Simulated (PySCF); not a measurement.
## Static response to an electric field

Compound: ZnMe2(tn), C5H16N2Zn (singlet state).
Geometry (PBE0-D3(BJ)/def2-SVP, Å), atoms numbered from 1 in this order:
```
atom  x, y, z in Å
Zn1    1.3212    0.0067    0.5477
C2     0.7198   -0.0209    2.4612
H3    -0.3726    0.0974    2.5960
H4     1.1883    0.7805    3.0604
H5     0.9869   -0.9658    2.9692
C6     2.8622    0.0365   -0.7379
H7     2.5340   -0.0127   -1.7954
H8     3.5647   -0.8046   -0.5975
H9     3.4743    0.9527   -0.6517
N10   -0.0460    1.5259   -0.4031
C11   -1.4769    1.2815   -0.2806
C12   -1.9133   -0.0207   -0.9383
C13   -1.4516   -1.3102   -0.2730
N14   -0.0183   -1.5332   -0.4078
H15    0.2074    2.3994    0.0564
H16    0.2318    1.6236   -1.3795
H17   -1.7154    1.2405    0.7944
H18   -2.0789    2.1055   -0.7100
H19   -3.0149   -0.0309   -0.9555
H20   -1.6049   -0.0211   -2.0014
H21   -2.0447   -2.1473   -0.6893
H22   -1.6796   -1.2636    0.8042
H23    0.2528   -1.6256   -1.3865
H24    0.2530   -2.4022    0.0497
```

Level: PBE0/def2-SVPD (PySCF), static field, nuclei fixed, core orbitals frozen in the response. The polarisability tensor in these axes (au):

```
x   115.07   0.28  -2.05
y     0.28  99.96  -0.31
z    -2.05  -0.31 108.48
```

**Question.** Diagonalise the tensor; give its mean and Δα, where Δα² is half the sum of the squared differences of the eigenvalues.

**Answer.** Principal values 99.94, 107.90 and 115.66 au; mean 107.84 au = 15.98 Å³ = 17.78 × 10⁻⁴⁰ C²·m²/J; Δα = 13.61 au (13 % of the mean).

**Question.** What is the dipole moment, and where does it point?

**Answer.** (-4.95, -0.03, -3.23) D, 5.91 D in size, pointing from the negative to the positive side. Measured along this direction, the outermost atoms are H4, H8 and H9 at the negative end and H19 at the positive end.

**Question.** Find the Langevin capture rate constant for H3+ (3.023 u) meeting this molecule (168.060 u), k = 2.342 × 10⁻⁹ cm³/s × √(α in Å³ / reduced mass in u).

**Answer.** The reduced mass is 2.97 u, so k = 5.43 × 10⁻⁹ cm³/s. The formula leaves out the permanent dipole, which adds to the capture rate.

**Question.** In TDDFT the mean static polarisability is Σ f/ω² over all singlet excitations (ω in hartree). How much of it do the 15 lowest give? Their energies (eV) and oscillator strengths: 4.89, 0.0236; 5.26, 0.0000; 5.33, 0.0107; 5.56, 0.0022; 5.75, 0.0327; 5.81, 0.0783; 6.03, 0.0021; 6.26, 0.0213; 6.31, 0.0031; 6.36, 0.0649; 6.59, 0.0001; 6.76, 0.0056; 6.79, 0.0050; 6.82, 0.0274; 6.87, 0.0103.

**Answer.** They add up to 5.98 au, 5.5 % of the 107.84 au; the largest single term is 1.72 au, from the state at 5.81 eV. Terms in order: 0.73, 0.00, 0.28, 0.05, 0.73, 1.72, 0.04, 0.40, 0.06, 1.19, 0.00, 0.09, 0.08, 0.44, 0.16 au. Higher excitations give the rest. The strengths listed sum to 0.287.

**Question.** Directions of the eigenvectors, and the extent of the frame along each?

**Answer.** Largest value along (0.96, 0.02, -0.28), where the nuclei span 6.21 Å; middle along (0.28, -0.03, 0.96), 5.61 Å; least along (-0.01, 1.00, 0.03), 4.80 Å. The response follows the extents in order.

**Question.** Rayleigh depolarisation ratio (linearly polarised light, static tensor)?

**Answer.** ρ = 3Δα²/(45ᾱ² + 4Δα²) = 555.8/(523291 + 741.1) = 0.00106.

Isolated species at its PBE0-D3(BJ)/def2-SVP geometry, gas phase.

The run behind these numbers computed excited states as well. The run took 86 s wall, 3.2 min CPU (with the writing of density and orbital grids) on Intel Xeon 6975P-C, 2 threads (shared host), and the process peaked at 1.9 GiB of memory.
